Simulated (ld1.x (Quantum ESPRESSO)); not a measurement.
Pseudopotential generation for chromium: TM, PBEsol, scalar-relativistic.

Input for ld1.x (Quantum ESPRESSO) 7.5:

```
&input
   title='Cr', zed=24., rel=1, dft='PBESOL', iswitch=3,
   config='[Ar] 3d5 4s0.5 4p0.5',
   nld=3, rlderiv=1.80, eminld=-7.0, emaxld=5.0, deld=0.02
 /
 &inputp
   pseudotype=2, tm=.true., lloc=-1, rcloc=0.90,
   nlcc=.false.,
   file_pseudopw='Cr.UPF', file_wfcaegen='ae.wfc', file_wfcncgen='nc.wfc', file_beta='beta', file_chi='chi'
 /
3
3S  1  0   2.00   0.00  0.95  0.95  0.0
3P  2  1   6.00   0.00  1.20  1.20  0.0
3D  3  2   5.00   0.00  1.65  1.65  0.0
 &test
   configts(1)='3s2 3p6 3d5 4s0.5 4p0.5'
 /
```

Command:

```bash
ld1.x < Cr.in > Cr.out
```

The program printed (shortened: banner, matrices, multipoles, cross overlaps and the repeated all-electron block are left out):

```
Program LD1 v.7.5
     --------------------------- All-electron run ----------------------------

     Cr
     scalar relativistic calculation

     atomic number is 24.00
     dft =PBESOL   lsd =0 sic =0 latt =0  beta=0.20 tr2=1.0E-14
     Exchange-correlation= PBESOL
                           (   1   4  10   8   0   0   0)
     mesh =1183 r(mesh) =  99.18097 a.u. xmin = -7.00 dx = 0.01250
     1 Ry =  13.60569312 eV, c = 137.03599908

     n l     nl                  e(Ry)          e(Ha)          e(eV)
     1 0     1S 1( 2.00)      -431.8102      -215.9051     -5875.0765
     2 0     2S 1( 2.00)       -49.0235       -24.5117      -666.9985
     2 1     2P 1( 6.00)       -41.2293       -20.6147      -560.9533
     3 0     3S 1( 2.00)        -5.4754        -2.7377       -74.4965
     3 1     3P 1( 6.00)        -3.3862        -1.6931       -46.0713
     3 2     3D 1( 5.00)        -0.2672        -0.1336        -3.6348
     4 0     4S 1( 0.50)        -0.3318        -0.1659        -4.5146
     4 1     4P 1( 0.50)        -0.1006        -0.0503        -1.3684

     final scf error:  1.3E-15 reached in  29 iterations

     Etot =   -2098.793095 Ry,   -1049.396548 Ha,  -28555.534785 eV

     Ekin =    2119.773759 Ry,    1059.886880 Ha,   28840.991257 eV
     Encl =   -5009.830331 Ry,   -2504.915165 Ha,  -68162.214075 eV
     Eh   =     886.247878 Ry,     443.123939 Ha,   12058.016661 eV
     Exc  =     -94.984402 Ry,     -47.492201 Ha,   -1292.328627 eV

     normalization and overlap integrals

     s(1S/1S) =  1.000000  <r> =   0.0636  <r2> =    0.0054  r(max) =   0.0417
     s(2S/2S) =  1.000000  <r> =   0.2934  <r2> =    0.1017  r(max) =   0.2428
     s(2P/2P) =  1.000000  <r> =   0.2600  <r2> =    0.0832  r(max) =   0.1988
     s(3S/3S) =  1.000000  <r> =   0.9030  <r2> =    0.9427  r(max) =   0.7764
     s(3P/3P) =  1.000000  <r> =   0.9671  <r2> =    1.1063  r(max) =   0.7961
     s(3D/3D) =  1.000000  <r> =   1.4905  <r2> =    3.1721  r(max) =   0.8369
     s(4S/4S) =  1.000000  <r> =   3.3783  <r2> =   13.3014  r(max) =   2.7100
     s(4P/4P) =  1.000000  <r> =   5.0368  <r2> =   30.4580  r(max) =   3.8457

     ------------------------ End of All-electron run ------------------------

     --------------------- Generating NC pseudopotential ---------------------

      Generating local potential from pseudized AE potential:
      Matching radius rcloc =   0.9000

      Local pseudo, rcloc= 0.902 Estimated cut-off energy=    30.21 Ry

      Wfc   3S  rcut= 0.948  Using Troullier-Martins method

      Wfc   3P  rcut= 1.188  Using Troullier-Martins method

      Wfc   3D  rcut= 1.644  Using Troullier-Martins method

     ------------------- End of pseudopotential generation -------------------

     Computing logarithmic derivative in   1.80528
     Message from routine run_pseudo:
     Warning: convergence not achieved
     Computing logarithmic derivative in   1.80528
     Computing the partial wave expansion
     R is outside the sphere for l=    0 j= 0.00
     R is outside the sphere for l=    1 j= 0.00
     R is outside the sphere for l=    2 j= 0.00

     ---------------------- Testing the pseudopotential ----------------------

     Cr
     scalar relativistic calculation

     atomic number is 24.00   valence charge is 14.00
     dft =PBESOL   lsd =0 sic =0 latt =0  beta=0.20 tr2=1.0E-14
     mesh =1183 r(mesh) =  99.18097 xmin = -7.00 dx = 0.01250

     n l     nl             e AE (Ry)        e PS (Ry)    De AE-PS (Ry)
     1 0     3S   1( 2.00)       -5.47539       -5.47550        0.00010
     2 1     3P   1( 6.00)       -3.38618       -3.38621        0.00003
     3 2     3D   1( 5.00)       -0.26715       -0.26715        0.00000
     2 0     4S   1( 0.50)       -0.33182       -0.33847        0.00665  !
     3 1     4P   1( 0.50)       -0.10057       -0.10109        0.00051

     eps = 6.4E-13  iter =201

     Etot =   -2098.793095 Ry,   -1049.396548 Ha,  -28555.534785 eV
     Etotps =  -171.528354 Ry,     -85.764177 Ha,   -2333.762145 eV

     Ekin =      81.028116 Ry,      40.514058 Ha,    1102.443685 eV
     Encl =    -393.204285 Ry,    -196.602143 Ha,   -5349.816841 eV
     Ehrt =     144.649923 Ry,      72.324962 Ha,    1968.062464 eV
     Ecxc =     -19.310624 Ry,      -9.655312 Ha,    -262.734428 eV
     Epseu=      15.308516 Ry,       7.654258 Ha,     208.282975 eV

     ---------------------- End of pseudopotential test ----------------------
```

Generation and configuration tests took about 3.2 s on one core of a shared server CPU.

Transferability test of the new file with ld1.x, input:

```
&input
   title='Cr', zed=24., rel=1, dft='PBESOL', iswitch=2,
   config='[Ar] 3d5 4s0.5 4p0.5'
 /
 &test
   file_pseudo='Cr.UPF', nconf=8,
   configts(1)='3s2 3p6 3d5 4s0.5 4p0.5',
   configts(2)='3s2 3p6 3d5 4s1 4p0',
   configts(3)='3s2 3p6 3d5 4s0 4p0',
   configts(4)='3s2 3p6 3d4 4s0 4p0',
   configts(5)='3s2 3p6 3d6 4s0 4p0',
   configts(6)='3s2 3p6 3d3 4s0 4p0',
   configts(7)='3s2 3p5 3d5 4s1 4p0',
   configts(8)='3s2 3p6 3d4 4s1 4p1'
 /
```

```bash
ld1.x < Cr.test.in > Cr.test.out
```

Pseudopotential blocks of its output, shortened (energy terms left out; the distinct warnings before each block abridged to one line each):

```
     ---------------------- Testing the pseudopotential ----------------------

     n l     nl             e AE (Ry)        e PS (Ry)    De AE-PS (Ry)
     1 0     3S   1( 2.00)       -5.47539       -5.47550        0.00010
     2 1     3P   1( 6.00)       -3.38618       -3.38621        0.00003
     3 2     3D   1( 5.00)       -0.26715       -0.26715        0.00000
     2 0     4S   1( 0.50)       -0.33182       -0.33847        0.00665  !
     3 1     4P   1( 0.50)       -0.10057       -0.10109        0.00051

     eps = 8.0E-15  iter = 66

     Etot =   -2098.793095 Ry,   -1049.396548 Ha,  -28555.534785 eV
     Etotps =  -171.528354 Ry,     -85.764177 Ha,   -2333.762145 eV

     ---------------------- End of pseudopotential test ----------------------

          ---------------------- Testing the pseudopotential ----------------------

     n l     nl             e AE (Ry)        e PS (Ry)    De AE-PS (Ry)
     1 0     3S   1( 2.00)       -5.42207       -5.42065       -0.00142
     2 1     3P   1( 6.00)       -3.33220       -3.33076       -0.00144
     3 2     3D   1( 5.00)       -0.21523       -0.21380       -0.00143
     2 0     4S   1( 1.00)       -0.29513       -0.30083        0.00570  !
     3 1     4P   1( 0.00)       -0.07013       -0.07007       -0.00006

     eps = 8.6E-15  iter = 28

     Etot =   -2098.907094 Ry,   -1049.453547 Ha,  -28557.085811 eV
     Etotps =  -171.645339 Ry,     -85.822669 Ha,   -2335.353802 eV
     dEtot_ae =      -0.113998 Ry
     dEtot_ps =      -0.116985 Ry,   Delta E=       0.002986 Ry

     ---------------------- End of pseudopotential test ----------------------

          ---------------------- Testing the pseudopotential ----------------------

     n l     nl             e AE (Ry)        e PS (Ry)    De AE-PS (Ry)
     1 0     3S   1( 2.00)       -5.93270       -5.93571        0.00301
     2 1     3P   1( 6.00)       -3.84592       -3.84865        0.00273
     3 2     3D   1( 5.00)       -0.72348       -0.72643        0.00296
     2 0     4S   1( 0.00)       -0.72336       -0.73326        0.00990  !
     3 1     4P   1( 0.00)       -0.43085       -0.43294        0.00209

     eps = 8.1E-15  iter = 48

     Etot =   -2098.401970 Ry,   -1049.200985 Ha,  -28550.213258 eV
     Etotps =  -171.132481 Ry,     -85.566241 Ha,   -2328.376026 eV
     dEtot_ae =       0.391125 Ry
     dEtot_ps =       0.395872 Ry,   Delta E=      -0.004747 Ry

     ---------------------- End of pseudopotential test ----------------------

          ---------------------- Testing the pseudopotential ----------------------

     n l     nl             e AE (Ry)        e PS (Ry)    De AE-PS (Ry)
     1 0     3S   1( 2.00)       -6.97358       -6.97968        0.00609  !
     2 1     3P   1( 6.00)       -4.87384       -4.87995        0.00611  !
     3 2     3D   1( 4.00)       -1.67673       -1.68057        0.00384
     2 0     4S   1( 0.00)       -1.35405       -1.37176        0.01771  !
     3 1     4P   1( 0.00)       -0.97237       -0.97703        0.00467

     eps = 9.3E-15  iter = 67

     Etot =   -2097.224933 Ry,   -1048.612467 Ha,  -28534.198853 eV
     Etotps =  -169.951710 Ry,     -84.975855 Ha,   -2312.310818 eV
     dEtot_ae =       1.568162 Ry
     dEtot_ps =       1.576643 Ry,   Delta E=      -0.008481 Ry

     ---------------------- End of pseudopotential test ----------------------

          Warning: convergence not achieved
     ---------------------- Testing the pseudopotential ----------------------

     n l     nl             e AE (Ry)        e PS (Ry)    De AE-PS (Ry)
     1 0     3S   1( 2.00)       -5.25617       -5.25743        0.00126
     2 1     3P   1( 6.00)       -3.17258       -3.17360        0.00102
     3 2     3D   1( 6.00)       -0.09639       -0.09779        0.00140
     2 0     4S   1( 0.00)       -0.25962       -0.26579        0.00617  !
     3 1     4P   1( 0.00)       -0.05825       -0.05937        0.00111

     eps = 2.8E-13  iter =201

     Etot =   -2098.780141 Ry,   -1049.390070 Ha,  -28555.358530 eV
     Etotps =  -171.512598 Ry,     -85.756299 Ha,   -2333.547774 eV
     dEtot_ae =       0.012955 Ry
     dEtot_ps =       0.015756 Ry,   Delta E=      -0.002801 Ry

     ---------------------- End of pseudopotential test ----------------------

          ---------------------- Testing the pseudopotential ----------------------

     n l     nl             e AE (Ry)        e PS (Ry)    De AE-PS (Ry)
     1 0     3S   1( 2.00)       -8.26508       -8.26902        0.00394
     2 1     3P   1( 6.00)       -6.14441       -6.14934        0.00492
     3 2     3D   1( 3.00)       -2.87214       -2.86763       -0.00451
     2 0     4S   1( 0.00)       -2.10962       -2.13958        0.02996  !
     3 1     4P   1( 0.00)       -1.64511       -1.65375        0.00863  !

     eps = 5.2E-15  iter =178

     Etot =   -2094.968151 Ry,   -1047.484076 Ha,  -28503.493771 eV
     Etotps =  -167.694054 Ry,     -83.847027 Ha,   -2281.593840 eV
     dEtot_ae =       3.824944 Ry
     dEtot_ps =       3.834300 Ry,   Delta E=      -0.009356 Ry

     ---------------------- End of pseudopotential test ----------------------

          ---------------------- Testing the pseudopotential ----------------------

     n l     nl             e AE (Ry)        e PS (Ry)    De AE-PS (Ry)
     1 0     3S   1( 2.00)       -6.39019       -6.39727        0.00708  !
     2 1     3P   1( 5.00)       -4.28712       -4.29167        0.00455
     3 2     3D   1( 5.00)       -1.08506       -1.08420       -0.00085
     2 0     4S   1( 1.00)       -0.84993       -0.86079        0.01086  !
     3 1     4P   1( 0.00)       -0.51953       -0.51984        0.00030

     eps = 7.9E-15  iter =149

     Etot =   -2095.128062 Ry,   -1047.564031 Ha,  -28505.669459 eV
     Etotps =  -167.864165 Ry,     -83.932083 Ha,   -2283.908320 eV
     dEtot_ae =       3.665034 Ry
     dEtot_ps =       3.664189 Ry,   Delta E=       0.000845 Ry

     ---------------------- End of pseudopotential test ----------------------

          Warning: convergence not achieved
     ---------------------- Testing the pseudopotential ----------------------

     n l     nl             e AE (Ry)        e PS (Ry)    De AE-PS (Ry)
     1 0     3S   1( 2.00)       -5.82556       -5.82202       -0.00355
     2 1     3P   1( 6.00)       -3.72518       -3.72209       -0.00308
     3 2     3D   1( 4.00)       -0.54787       -0.54307       -0.00480
     2 0     4S   1( 1.00)       -0.42843       -0.43666        0.00823  !
     3 1     4P   1( 1.00)       -0.15516       -0.15531        0.00015

     eps = 2.8E-13  iter =201

     Etot =   -2098.647195 Ry,   -1049.323598 Ha,  -28553.549710 eV
     Etotps =  -171.388243 Ry,     -85.694121 Ha,   -2331.855834 eV
     dEtot_ae =       0.145900 Ry
     dEtot_ps =       0.140111 Ry,   Delta E=       0.005789 Ry

     ---------------------- End of pseudopotential test ----------------------
```
